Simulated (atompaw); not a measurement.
Building the PAW (atompaw) potential for einsteinium (Es) (LDA (PW92), non-relativistic).

Input for atompaw 4.2.0.5:

```
Es 99
LDA-PW loggrid 2001 logderivrange -4 5 226
7 7 6 5 0 0
7 1 0
6 2 0.5
5 3 10.5
0 0 0
c
c
c
c
c
c
v
c
c
c
c
v
v
c
c
c
v
c
v
3
3.00 2.85 2.60 1.95
y
3.7
n
n
y
4.1
n
y
2.7
n
custom polynom vanderbiltortho sinc
4 0 vpsmatchnc
3.00
3.00
2.65
2.45
3.00
3.00
1.25
1.25
PWSCFOUT
UPFDX 0.0125d0 UPFXMIN -7.d0 UPFZMESH 99.d0
END
```

Command:

```bash
atompaw < Es.input > Es.log
```

The program printed (summary file):

```
Completed calculations for Es (AE)

 Exchange-correlation type: LDA, Perdew-Wang correlation

 Radial integration grid is logarithmic
 r0 =   7.0419532E-05 h =   6.9715337E-03   n =      2001 rmax =   8.0000000E+01

 Non-relativistic calculation

 AEatom converged in  47 iterations
   nz     =  99.00
   delta  =       7.738110078418E-18

 All Electron Orbital energies:
  n  l      occupancy      energy
  1  0      2.0000000E+00 -8.5936924E+03
  2  0      2.0000000E+00 -1.5129461E+03
  3  0      2.0000000E+00 -3.9034187E+02
  4  0      2.0000000E+00 -1.0200652E+02
  5  0      2.0000000E+00 -2.2244364E+01
  6  0      2.0000000E+00 -2.9742393E+00
  7  0      2.0000000E+00 -2.6694953E-01
  2  1      6.0000000E+00 -1.4678231E+03
  3  1      6.0000000E+00 -3.6782647E+02
  4  1      6.0000000E+00 -9.1331250E+01
  5  1      6.0000000E+00 -1.7907322E+01
  6  1      6.0000000E+00 -1.7893693E+00
  7  1      0.0000000E+00 -1.0652743E-01
  3  2      1.0000000E+01 -3.2561799E+02
  4  2      1.0000000E+01 -7.1310360E+01
  5  2      1.0000000E+01 -1.0206412E+01
  6  2      5.0000000E-01 -2.3067128E-01
  4  3      1.4000000E+01 -4.3321559E+01
  5  3      1.0500000E+01 -1.1644184E+00

 Total energy
   Total                    :   -61077.13796802836441

 ---
 Completed calculations for Es (SC)

 Exchange-correlation type: LDA, Perdew-Wang correlation

 Radial integration grid is logarithmic
 r0 =   7.0419532E-05 h =   6.9715337E-03   n =      2001 rmax =   8.0000000E+01

 Non-relativistic calculation

 SCatom converged in   1 iterations
   nz     =  99.00
   delta  =       1.718774422709E-18

 Valence Electron Orbital energies:
  n  l      occupancy      energy
   7  0      2.0000000E+00 -2.6694953E-01
   6  1      6.0000000E+00 -1.7893693E+00
   7  1      0.0000000E+00 -1.0652743E-01
   6  2      5.0000000E-01 -2.3067128E-01
   5  3      1.0500000E+01 -1.1644184E+00

 Total energy
   Total                    :   -61077.13796802905563
   Valence                  :    -1155.03049350279730

 PAW parameters:
       lmax =            3
         rc =    3.0203821445748957
        irc =         1531
   rc_shape =    2.8565361500159208
    rc_vloc =    2.6090273205662000
    rc_core =    1.9603747728323613
   Vloc: VPS match (norm-conservation) with l= 4;e=   0.0000E+00
   Projector type: polynomial pseudization + Vanderbilt ortho.
   Sinc^2 compensation charge shape zeroed at   2.8565E+00

 Number of basis functions     8
 No.   n  nodes  l      Energy         Cp coeff         Occ
  1    7    6    0   -0.2669495E+00  0.2864699E+01  0.2000000E+01
  2  999    7    0    0.3700000E+01  0.2565434E-01  0.0000000E+00
  3    6    4    1   -0.1789369E+01 -0.4502752E+02  0.6000000E+01
  4    7    5    1   -0.1065274E+00 -0.5656632E+03  0.0000000E+00
  5    6    3    2   -0.2306713E+00  0.1719998E+01  0.5000000E+00
  6  999    4    2    0.4100000E+01  0.2512252E+00  0.0000000E+00
  7    5    1    3   -0.1164418E+01  0.2654178E+01  0.1050000E+02
  8  999    2    3    0.2700000E+01  0.1761472E+01  0.0000000E+00

 Eigenvalues of overlap operator (in the basis of projectors):
    1        2.87245248E-02
    2        1.46225332E+00
    3        1.54000042E+00
    4        2.69359270E+00
    5        2.99176967E+00
    6        4.49270099E+01
    7        6.46221308E+01
    8        4.23669053E+04

 Orbital leakage outside PAW augmentation regions
   orb  is_core?  %out_of_sphere
   1 0    T           0.00
   2 0    T           0.00
   3 0    T           0.00
   4 0    T           0.00
   5 0    T           0.00
   6 0    T           0.87
   7 0    F          84.43
   2 1    T           0.00
   3 1    T           0.00
   4 1    T          -0.00
   5 1    T           0.00
   6 1    F           3.19
   7 1    F          94.81
   3 2    T           0.00
   4 2    T          -0.00
   5 2    T           0.00
   6 2    F          38.37
   4 3    T          -0.00
   5 3    F           0.33

 Summary of PAW energies
   Total valence energy     :  -1155.03058180468997
   Smooth energy            :     34.31312616749574
   One center               :  -1189.34370797218571
   Smooth kinetic           :    125.46536066220450
   Vloc energy              :    -72.32851592451293
   Smooth exch-corr         :    -20.77165263906958
   One-center xc            :   -939.87161490154222
```

Note: ghost states, extra bound levels that the all-electron valence spectrum of the same l lacks: s at -79.1 eV, p at -56.8 eV. A true bound ghost makes a file unfit for plane-wave use.

The run took about 1.7 s on one core of a shared server CPU.
